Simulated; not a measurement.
Question: Predict a relaxed structure of Cu(C2H4)(OH) (C₂H₅CuO), charge 0, singlet, at PBE0-D4/def2-SVP.

Answer: 
```xyz
9

Cu    0.7556   -0.3015   -0.3291
C    -1.0672   -0.3125    0.5312
C    -0.5655    0.9701    0.5078
H    -1.7708   -0.6613   -0.2324
H    -0.9745   -0.9419    1.4230
H    -0.0594    1.3974    1.3804
H    -0.8552    1.6793   -0.2750
O     2.2713   -0.9067   -1.0217
H     2.2657   -0.9230   -1.9842
```
Point group Cs (tolerance 0.1 Å). The metal has 3 neighbours: C 2.02 Å, C 2.02 Å, O 1.77 Å. This is one stationary point.

The PBE0-D4/def2-SVP relaxation behind this (9 atoms in its input) took 16 s of wall time on 4 threads of Arm Neoverse N1. The host was shared, so the time is rough. The program was a development build.
